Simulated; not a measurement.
Reactions of CH7FSi3 (`F[SiH2][SiH]1C[SiH2]1`).

Calculated with an electronic-structure code (gas phase, PBE0-D4/def2-TZVP geometries, no zero-point term in ΔE). CCSD(T)/CBS adds triple-zeta CCSD(T) − MP2 to the extrapolated MP2 energy (def2 sets, frozen cores). This one scheme is used for every species. Functionals use def2-TZVPP. def2 core potentials past Kr. For Te outer-core shells are correlated without core-valence functions, which leaves a few kJ/mol of doubt a bond. One conformer a species, not always the lowest.

```
                                                                        reaction  PBE-D4 (kJ/mol)  PBE0-D4 (kJ/mol)  CCSD(T)/CBS(def2) (kJ/mol)
    `F[SiH2][SiH]1C[SiH2]1` + `B[SiH2]O` → `B[SiH2]O[SiH2]F` + `C1[SiH2][SiH2]1`              -98              -108                        -126
             `F[SiH2][SiH]1C[SiH2]1` + H₂Te → `F[SiH2][TeH]` + `C1[SiH2][SiH2]1`              -44               -48                         -54
                 `F[SiH2][SiH]1C[SiH2]1` + `BC` → `CB[SiH]1C[SiH2]1` + `F[SiH3]`              -41               -32                         -31
    `F[SiH2][SiH]1C[SiH2]1` + `BC[SiH3]` → `F[SiH2]BC[SiH3]` + `C1[SiH2][SiH2]1`               29                29                          27
                  `F[SiH2][SiH]1C[SiH2]1` + NH₃ → `N[SiH2]F` + `C1[SiH2][SiH2]1`              -45               -52                         -64
              `F[SiH2][SiH]1C[SiH2]1` + `OCF` → `FCO[SiH2]F` + `C1[SiH2][SiH2]1`              -71               -79                         -97
`F[SiH2][SiH]1C[SiH2]1` + `C=C[SiH2]O` → `C=C[SiH2]O[SiH2]F` + `C1[SiH2][SiH2]1`              -98              -108                        -126
```

Largest T1 diagnostic: 0.013, for `F[SiH2][SiH]1C[SiH2]1`.

Wall times of runs on species here (3 to 14 atoms): PBE-D4/def2-TZVPP single point (17 runs), 0.3 to 5.5 s each on 2 to 4 threads, plus one NVIDIA H100 GPU for one of the runs; PBE0-D4/def2-TZVP vibrational analysis (13 runs), 1.5 s to 4 min each on 2 to 4 threads, plus one NVIDIA H100 GPU for one of the runs. They ran on various AMD EPYC and Arm Neoverse processors (where recorded). Some hosts and some GPUs were shared, so the times are rough. The program was a development build.
